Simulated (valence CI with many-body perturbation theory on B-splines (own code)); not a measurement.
**Rg XXXI: magnetic and hyperfine properties of the levels**

Calculated by valence CI with perturbative core correlation (CI+MBPT): three valence electrons over a frozen Dirac-Fock core [Xe] 4f14 5d10, radial functions for each j: 8 s, 8 p, 9 d, 9 f, 6 g, 3 h, 2 i, with the one-electron correlation potential Σ1 (screened to all orders), the two-electron term Σ2, the three-electron term Σ3, Breit, model QED; selected single and double excitations, second order for the rest (own B-spline code, finite nucleus).

The last digits are not significant, and no measured levels were compared; by estimate large intervals hold to a few tenths of a per cent, small ones and those within an open d or f shell to about a per cent. Core correlation moves these levels by up to 11000 cm⁻¹, and in measured spectra 5 to 20 % of such shifts remained as error; rates that hang on mixing are uncertain with them. The start configuration was taken from a lighter ion of the sequence.

A/g_I is the dipole constant over the nuclear g factor μ/I (μ in nuclear magnetons, uniformly magnetised nucleus), B/Q the quadrupole constant per barn. Both hold the static response of the core; the bare values leave it out. Large factors of s and p1/2 electrons are usually good to 5 to 10 %; those of open d and f shells near neutrality can be off by tens of per cent, and small factors of p3/2, d and f electrons come from cancelling terms and can be off by a factor of two or in sign, in half-filled shells by more. B is blank for J = 1/2, where it vanishes, and for nearly pure S terms. Energies count from the lowest level.

Levels are named by their leading jj configuration (3d3/2^4 stands for four electrons in 3d with j = 3/2), which in mixed levels can hold well under half, so a name can repeat and another be missing. Letters in brackets count levels of one name in rising energy.

```
                      Level  E (eV)      g  A/g_I (MHz)  A/g_I bare  B/Q (MHz/b)  B/Q bare
            (5f5/2^3) J=9/2   0.000  0.809         6270        5690          884       737
            (5f5/2^3) J=3/2   3.214  0.793         6310        5560         -463      -397
            (5f5/2^3) J=5/2   5.322  0.795         6480        5700          698       555
 (5f5/2^2 5f7/2) J=11/2 [a]   7.222  0.978         3880        4350         2530      1750
  (5f5/2^2 5f7/2) J=9/2 [a]   9.039  1.000         3610        4420        -2350     -1820
  (5f5/2^2 5f7/2) J=5/2 [a]  10.129  0.991         3690        4110        -4810     -3640
     (5f5/2^2 5f7/2) J=13/2  10.173  1.013         3420        4280         7680      5490
  (5f5/2^2 5f7/2) J=3/2 [a]  10.193  1.290         -510        2160        -2490     -2040
  (5f5/2^2 5f7/2) J=7/2 [a]  10.425  0.993         3710        4430        -5430     -4070
  (5f5/2^2 5f7/2) J=7/2 [b]  11.752  1.069         2610        3500         2700      1790
     (5f5/2^2 5f7/2) J=15/2  11.846  1.032         3140        4230        13300      9470
         (5f5/2^2 6s) J=7/2  12.263  0.703      -205000     -195000         6400      4990
  (5f5/2^2 5f7/2) J=5/2 [b]  12.792  1.104         2170        3680         5100      3870
      (5f5/2^2 5f7/2) J=1/2  12.825  0.242        14400       11900                       
  (5f5/2^2 5f7/2) J=3/2 [b]  12.850  1.055         2900        4190         1650      1390
 (5f5/2^2 5f7/2) J=11/2 [b]  13.071  1.044         2930        3910         5310      3530
         (5f5/2^2 6s) J=9/2  13.431  0.983       205000      196000         6640      5190
  (5f5/2^2 5f7/2) J=9/2 [b]  14.075  1.086         2360        3610         5520      3800
         (5f5/2^2 6s) J=3/2  14.310  0.516      -373000     -356000        -2730     -2090
         (5f5/2^2 6s) J=5/2  15.181  1.057       366000      349000        -4020     -3090
 (5f5/2 5f7/2^2) J=13/2 [a]  16.002  1.041         3010        3660         5930      4270
  (5f5/2 5f7/2^2) J=9/2 [a]  17.631  1.074         2560        3750        -3670     -2620
  (5f5/2 5f7/2^2) J=7/2 [a]  17.950  1.113         1990        3100        -1610     -1270
     (5f5/2 5f7/2^2) J=15/2  18.113  1.078         2480        3560        10100      7170
 (5f5/2 5f7/2^2) J=11/2 [a]  18.266  1.091         2280        3250         1360       744
  (5f5/2 5f7/2^2) J=3/2 [a]  18.574  1.273         -290        1460        -1020      -634
  (5f5/2^2 5f7/2) J=7/2 [c]  18.803  1.230          350        2780         7610      5420
  (5f5/2 5f7/2^2) J=5/2 [a]  19.648  1.178         1170        2800        -5630     -4190
  (5f5/2 5f7/2^2) J=9/2 [b]  19.815  1.086         2380        3160         4010      2880
         (5f5/2^2 6s) J=1/2  20.122  2.259      1820000     1740000                       
      (5f5/2 5f7/2^2) J=1/2  20.446  0.415        12700       10200                       
 (5f5/2 5f7/2^2) J=11/2 [b]  20.566  1.096         2230        3600         1590      1070
(5f5/2 5f7/2 6s) J=11/2 [a]  20.579  1.123       164000      157000         8500      6170
 (5f5/2 5f7/2 6s) J=9/2 [a]  20.935  1.042       -28400      -26000         5530      3890
 (5f5/2 5f7/2^2) J=13/2 [b]  20.999  1.055         2840        3840         6830      5120
 (5f5/2 5f7/2 6s) J=7/2 [a]  21.257  1.169       124000      119000         -821      -899
  (5f5/2 5f7/2^2) J=3/2 [b]  21.413  1.005         3450        4110         4870      3430
     (5f5/2 5f7/2^2) J=17/2  21.488  1.056         2790        3720        18400     13400
  (5f5/2 5f7/2^2) J=5/2 [b]  21.912  0.977         3960        4780         -313     -46.7
 (5f5/2 5f7/2 6s) J=9/2 [b]  22.243  1.071        83900       80700         3890      2850
```

Time and hardware: the calculation behind this took 2.8 min of wall time on one thread of Arm Neoverse V1. The host was shared with other jobs, which can slow a run.
